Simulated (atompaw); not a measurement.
## u(r) = r·R(r): atom against pseudo-atom (Am (Z = 95))

Columns: radius, all-electron u(r) and pseudo u(r) of the 6d shell (level -13.16 eV) of americium in the configuration [Xe] 4f14 5d10 6s2 5f7 6p6 6d0 7s0 7p0; PBE, scalar-relativistic, PAW (atompaw) scheme, atompaw 4.2.0.5.

```
r (bohr)  all-electron  pseudo
   0.115       -0.0908  0.0004
   0.231        0.1752  0.0035
   0.346        0.0905  0.0114
   0.462       -0.1298  0.0263
   0.577       -0.2668  0.0492
   0.692       -0.2836  0.0811
   0.808       -0.2113  0.1221
   0.923       -0.0933  0.1709
   1.038        0.0396  0.2261
   1.154        0.1702  0.2865
   1.269        0.2865  0.3486
   1.385        0.3866  0.4108
   1.500        0.4681  0.4695
   1.615        0.5327  0.5230
   1.731        0.5822  0.5696
   1.846        0.6179  0.6073
   1.962        0.6422  0.6357
   2.077        0.6564  0.6543
   2.192        0.6625  0.6637
   2.308        0.6618  0.6649
   2.423        0.6556  0.6591
   2.538        0.6450  0.6478
   2.654        0.6308  0.6325
   2.769        0.6140  0.6147
   2.885        0.5949  0.5950
   3.000        0.5745  0.5745
```

Task: How many radial nodes do the two functions have?

Result: The all-electron 6d function has n − l − 1 = 3; the pseudo-wave has 0, since the states of the same l below it are removed with the core.

Task: Is the pseudo-wave norm-conserving?

Result: No, it belongs to a PAW set: the norm inside the radius is not constrained, and the difference is carried by the augmentation charge.

Run time: the atompaw run behind this took 8.6 s of wall time on one thread (processor not recorded).
